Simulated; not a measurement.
The numbers below are computed, except where a source is named.
Correlation energies from several functionals, in hartree. Species: Po4+ [Hg]; Ba2+ [Xe]. Level of theory: non-relativistic Kohn-Sham, LDA (Slater exchange, Perdew-Wang correlation), spin-polarised, spherical densities, point nucleus (a radial shooting solver on a logarithmic mesh with Libxc functionals). Every spin shell is full or empty, so the densities are truly spherical. Functionals are evaluated on that one density, not self-consistently.

PW92: Po4+ -8.5824; Ba2+ -5.2974
VWN5: Po4+ -8.6171; Ba2+ -5.3199
Wigner: Po4+ -4.3600; Ba2+ -2.9011
PBE: Po4+ -5.0410; Ba2+ -2.9755
LYP: Po4+ -4.4369; Ba2+ -2.7940
P86: Po4+ -5.6624; Ba2+ -3.3747
PW91: Po4+ -5.4126; Ba2+ -3.2144
OP (B88): Po4+ -4.3596; Ba2+ -2.7203
TPSS: Po4+ -5.0394; Ba2+ -2.9772
revTPSS: Po4+ -5.0781; Ba2+ -3.0108
r2SCAN: Po4+ -5.0830; Ba2+ -2.9861
Tao-Mo: Po4+ -4.9334; Ba2+ -2.8786

Timing: of two timed runs behind this, the shorter took 0.22 s of wall time and the longer 0.28 s, on one thread (processor not recorded).
